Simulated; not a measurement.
The numbers below are computed, except where a source is named.
Ac I, 89 electrons, occupied as [Rn] 6d1 7s2.

Level of theory: scalar-relativistic Kohn-Sham, r2SCAN, spin-polarised, spherical densities, finite nucleus; open shells are filled with parallel spins first (spin-orbit coupling, left out, can overturn this in heavy ions); meta-GGA in the generalised Kohn-Sham scheme; Fermi nuclear charge, rms radius 5.6697 fm; hard spherical wall at 10 bohr (a radial shooting solver on a logarithmic mesh with Libxc functionals).

Energy parts (hartree):
part                       energy
total                 -25694.5376
kinetic                29796.9170
electron-nucleus      -64680.7859
Hartree                 9634.5276
exchange-correlation    -445.1963

Orbitals (lengths in bohr, moments of r in powers of bohr):
| orbital | occ. | eigenvalue (hartree) | <r> | <r^2> | <1/r> | <r^4> |
|---|---|---|---|---|---|---|
| 1s up | 1 | -3936.352 | 0.01433 | 0.0002873 | 115.7 | 2.336e-07 |
| 1s down | 1 | -3936.352 | 0.01433 | 0.0002873 | 115.7 | 2.336e-07 |
| 2s up | 1 | -727.9916 | 0.06020 | 0.004310 | 27.27 | 0.00003249 |
| 2s down | 1 | -727.9910 | 0.06020 | 0.004310 | 27.27 | 0.00003249 |
| 2p up | 3 | -611.5429 | 0.05562 | 0.003792 | 23.16 | 0.00002868 |
| 2p down | 3 | -611.5424 | 0.05562 | 0.003792 | 23.16 | 0.00002868 |
| 3s up | 1 | -182.0568 | 0.1552 | 0.02757 | 10.09 | 0.001147 |
| 3s down | 1 | -182.0567 | 0.1552 | 0.02757 | 10.09 | 0.001147 |
| 3p up | 3 | -149.3184 | 0.1587 | 0.02924 | 8.917 | 0.001339 |
| 3p down | 3 | -149.3183 | 0.1587 | 0.02924 | 8.917 | 0.001339 |
| 3d up | 5 | -119.3188 | 0.1443 | 0.02433 | 8.295 | 0.001034 |
| 3d down | 5 | -119.3185 | 0.1443 | 0.02433 | 8.295 | 0.001034 |
| 4s up | 1 | -45.54016 | 0.3376 | 0.1286 | 4.379 | 0.02367 |
| 4s down | 1 | -45.53982 | 0.3376 | 0.1286 | 4.379 | 0.02367 |
| 4p up | 3 | -34.79068 | 0.3621 | 0.1488 | 3.888 | 0.03239 |
| 4p down | 3 | -34.79042 | 0.3621 | 0.1488 | 3.888 | 0.03239 |
| 4d up | 5 | -23.39590 | 0.3772 | 0.1638 | 3.508 | 0.04153 |
| 4d down | 5 | -23.39555 | 0.3772 | 0.1638 | 3.508 | 0.04153 |
| 4f up | 7 | -11.15798 | 0.3789 | 0.1689 | 3.152 | 0.05200 |
| 4f down | 7 | -11.15754 | 0.3789 | 0.1689 | 3.152 | 0.05199 |
| 5s up | 1 | -9.80094 | 0.7161 | 0.5729 | 1.934 | 0.4621 |
| 5s down | 1 | -9.79929 | 0.7161 | 0.5730 | 1.934 | 0.4623 |
| 5p up | 3 | -6.56281 | 0.8053 | 0.7278 | 1.675 | 0.7616 |
| 5p down | 3 | -6.56130 | 0.8054 | 0.7280 | 1.675 | 0.7622 |
| 5d up | 5 | -2.99842 | 0.9609 | 1.051 | 1.372 | 1.699 |
| 5d down | 5 | -2.99736 | 0.9610 | 1.051 | 1.371 | 1.698 |
| 6s up | 1 | -1.52217 | 1.613 | 2.911 | 0.8120 | 12.27 |
| 6s down | 1 | -1.51866 | 1.607 | 2.886 | 0.8154 | 12.02 |
| 6p up | 3 | -0.76327 | 1.988 | 4.458 | 0.6475 | 30.18 |
| 6p down | 3 | -0.75001 | 1.971 | 4.382 | 0.6539 | 29.19 |
| 6d up | 1 | -0.08249 | 3.442 | 13.83 | 0.3724 | 323.1 |
| 6d down | 0 | -0.05785 | 3.529 | 14.62 | 0.3663 | 364.6 |
| 7s up | 1 | -0.14872 | 4.233 | 19.93 | 0.2943 | 561.3 |
| 7s down | 1 | -0.13173 | 4.370 | 21.21 | 0.2828 | 632.9 |
| 7p up | 0 | -0.02593 | 5.222 | 29.76 | 0.2330 | 1152 |
| 7p down | 0 | -0.01662 | 5.275 | 30.27 | 0.2283 | 1181 |
| 7d up | 0 | 0.13717 | 5.948 | 39.91 | 0.2318 | 2080 |
| 7d down | 0 | 0.15839 | 5.709 | 37.37 | 0.2493 | 1885 |

The highest occupied level is 6d up at -2.245 eV. The electron density at the nucleus is 5.308e+06 e/bohr^3 (large components only). Summed over all electrons, <r^2> = 109.0 bohr^2, which gives a Langevin (diamagnetic) susceptibility term of -86.3 x 10^-6 cm^3/mol. The spin density at the nucleus is 4.04 e/bohr^3 (1s 0.11, 2s -0.36, 3s 0.01, 4s 0.45, 5s -0.29, 6s -9.48, 7s 13.61). Spin moment in Bohr magnetons: 1. The pressure on the wall is 0.0885 GPa. The density falls to 0.001 e/bohr^3 at r = 5.59 bohr.

Timing: the run behind this took 0.27 s of wall time on one thread (processor not recorded).
